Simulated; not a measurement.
All-electron atom: Pa XIII in [Xe] 4f14 5d10 6s1. Calculated with a radial shooting solver on a logarithmic mesh with Libxc functionals: scalar-relativistic Kohn-Sham, exchange-only LDA, spin-polarised, spherical densities, point nucleus; open shells are filled with parallel spins first (spin-orbit coupling, left out, can overturn this in heavy ions).

Normalised radial functions P(r) = r R(r), r in bohr:

```
   r/bohr * 5s down (the largest magnitude, 1.48, reaches the edge; | marks zero)
0.0006368                             | *
0.0008493                             | *
 0.001133                             |  *
 0.001499                             |  *
 0.001999                             |   *
 0.002666                             |   *
 0.003556                             |    *
 0.004743                             |    *
 0.006326                             |    *
  0.00837                             |   *
  0.01116                             |  *
  0.01489                             |*
  0.01986                          *  |
  0.02649                       *     |
  0.03533                     *       |
  0.04712                       *     |
  0.06234                            *|
  0.08315                             |      *
   0.1109                             |          *
   0.1479                             |    *
   0.1973                     *       |
   0.2631             *               |
   0.3482                       *     |
   0.4643                             |              *
   0.6193                             |                          *
    0.826                             |                    *
    1.102                             |        *
    1.469                             | *
    1.944                             *
    2.593                             *
    3.459                             *
    4.613                             *
```

5s down: eigenvalue -467.52 eV, 4 radial nodes at r = 0.0157, 0.0645, 0.167, 0.380 bohr, <r> = 0.677 bohr, 90 % of the charge inside 0.954 bohr.

Run time: the calculation behind this took 0.34 s (wall time) on one thread (processor not recorded).
